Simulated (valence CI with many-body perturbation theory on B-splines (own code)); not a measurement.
Results of a calculation; reference values are marked as such.
Hyperfine factors and g values of Og LXIX

Level of theory: relativistic CI+MBPT: four valence electrons over a frozen Dirac-Fock core [Kr] 4d10, radial functions for each j: 8 s, 8 p, 9 d, 9 f, 6 g, 3 h, 2 i, with the one-electron correlation potential Σ1 (screened to all orders), the two-electron term Σ2, the three-electron term Σ3, Breit, model QED; selected single and double excitations, second order for the rest (own B-spline code, finite nucleus).

The last digits are not significant, and no measured levels were compared; by estimate large intervals hold to a few tenths of a per cent, small ones and those within an open d or f shell to about a per cent. Only levels of the ground parity were solved; by the run's estimate the other parity begins above the list, which can be wrong where configurations are misplaced. The start configuration was taken from a lighter ion of the sequence.

A/g_I is the dipole constant over the nuclear g factor μ/I (μ in nuclear magnetons, uniformly magnetised nucleus), B/Q the quadrupole constant per barn. Both hold the static response of the core; the bare values leave it out. Large factors of s and p1/2 electrons are usually good to 5 to 10 %; those of open d and f shells near neutrality can be off by tens of per cent, and small factors of p3/2, d and f electrons come from cancelling terms and can be off by a factor of two or in sign, in half-filled shells by more. B is blank for J = 1/2, where it vanishes, and for nearly pure S terms. Energies count from the lowest level. Levels with J = 0 are left out.

Levels are named by their leading jj configuration (3d3/2^4 stands for four electrons in 3d with j = 3/2), which in mixed levels can hold well under half, so a name can repeat and another be missing. Letters in brackets count levels of one name in rising energy.

| Level | E (eV) | g | A/g_I (MHz) | A/g_I bare | B/Q (MHz/b) | B/Q bare |
| --- | --- | --- | --- | --- | --- | --- |
| (4f5/2^4) J=4 | 0.00 | 0.805 | 36600 | 36300 | -32400 | -28700 |
| (4f5/2^4) J=2 | 7.89 | 0.844 | 35500 | 35900 | 25500 | 22600 |
| (4f5/2^3 4f7/2) J=5 [a] | 53.09 | 0.950 | 27900 | 28600 | -22400 | -20000 |
| (4f5/2^3 4f7/2) J=4 [a] | 57.32 | 0.934 | 29600 | 30500 | -27900 | -24300 |
| (4f5/2^3 4f7/2) J=1 [a] | 59.65 | 0.292 | 69800 | 66500 | 5760 | 4950 |
| (4f5/2^3 4f7/2) J=6 [a] | 60.53 | 0.955 | 28000 | 28900 | 955 | 560 |
| (4f5/2^3 4f7/2) J=7 | 61.13 | 0.968 | 27500 | 28600 | 22600 | 19200 |
| (4f5/2^3 4f7/2) J=8 | 61.53 | 0.978 | 27000 | 28200 | 44900 | 38300 |
| (4f5/2^3 4f7/2) J=3 [a] | 61.70 | 0.924 | 30400 | 31300 | -28500 | -24800 |
| (4f5/2^3 4f7/2) J=2 [a] | 62.33 | 0.789 | 38300 | 38100 | -11800 | -10000 |
| (4f5/2^3 4f7/2) J=3 [b] | 63.53 | 1.074 | 20500 | 22200 | 31900 | 27800 |
| (4f5/2^3 4f7/2) J=2 [b] | 65.78 | 1.246 | 10900 | 14000 | -13300 | -12400 |
| (4f5/2^3 4f7/2) J=5 [b] | 68.59 | 1.027 | 23700 | 25200 | 7970 | 5990 |
| (4f5/2^3 4f7/2) J=4 [b] | 73.40 | 1.086 | 20100 | 22000 | 38700 | 33200 |
| (4f5/2^3 4f7/2) J=1 [b] | 77.66 | 1.488 | -6590 | -2690 | 10100 | 8650 |
| (4f5/2^3 4f7/2) J=6 [b] | 81.55 | 1.022 | 24300 | 25800 | 46900 | 40100 |
| (4f5/2^3 4f7/2) J=4 [c] | 82.16 | 1.042 | 22900 | 24500 | 17100 | 14700 |
| (4f5/2^3 4f7/2) J=3 [c] | 86.83 | 1.101 | 19000 | 20900 | 8730 | 7240 |
| (4f5/2^3 4f7/2) J=5 [c] | 87.05 | 1.052 | 22800 | 24600 | 75200 | 65600 |
| (4f5/2^3 4f7/2) J=2 [c] | 87.27 | 1.198 | 12300 | 14600 | 35200 | 30800 |
| (4f5/2^2 4f7/2^2) J=6 [a] | 110.13 | 1.026 | 23000 | 24200 | -13100 | -11700 |
| (4f5/2^2 4f7/2^2) J=7 [a] | 114.55 | 1.038 | 22900 | 24300 | 4690 | 3620 |
| (4f5/2^2 4f7/2^2) J=8 [a] | 116.03 | 1.045 | 22700 | 24300 | 22500 | 18700 |
| (4f5/2^2 4f7/2^2) J=5 [a] | 117.20 | 1.080 | 19900 | 21400 | -12000 | -11000 |
| (4f5/2^2 4f7/2^2) J=4 [a] | 117.28 | 0.989 | 26400 | 27600 | -27000 | -23100 |
| (4f5/2^2 4f7/2^2) J=2 [a] | 118.67 | 0.980 | 26500 | 27500 | 4000 | 3140 |
| (4f5/2^2 4f7/2^2) J=3 [a] | 119.28 | 0.963 | 27400 | 28200 | -20300 | -17600 |
| (4f5/2^2 4f7/2^2) J=9 | 120.80 | 1.024 | 23800 | 25200 | 62500 | 54000 |
| (4f5/2^2 4f7/2^2) J=1 [a] | 120.93 | 0.996 | 26000 | 27300 | -3770 | -3440 |
| (4f5/2^2 4f7/2^2) J=2 [b] | 121.23 | 1.326 | 4350 | 7450 | 5180 | 4490 |
| (4f5/2^2 4f7/2^2) J=8 [b] | 121.88 | 1.005 | 24900 | 26100 | 33500 | 29400 |
| (4f5/2^2 4f7/2^2) J=4 [b] | 122.73 | 1.202 | 12100 | 14400 | 10300 | 8110 |
| (4f5/2^2 4f7/2^2) J=6 [b] | 124.02 | 1.017 | 24300 | 25600 | -95.6 | -85.6 |
| (4f5/2^2 4f7/2^2) J=4 [c] | 124.32 | 1.102 | 17900 | 19400 | 20100 | 17600 |
| (4f5/2^2 4f7/2^2) J=5 [b] | 124.45 | 1.018 | 24700 | 26200 | -7710 | -6710 |
| (4f5/2^2 4f7/2^2) J=2 [c] | 124.63 | 0.718 | 43600 | 43300 | 2120 | 2380 |
| (4f5/2^2 4f7/2^2) J=7 [b] | 125.61 | 1.022 | 24400 | 25900 | 20800 | 18000 |
| (4f5/2^2 4f7/2^2) J=3 [b] | 125.74 | 1.163 | 14200 | 16200 | 14400 | 12600 |

Run time: the calculation behind this took 4.3 min (wall time) on one thread of Arm Neoverse V1. The host was shared with other jobs, which can slow a run.
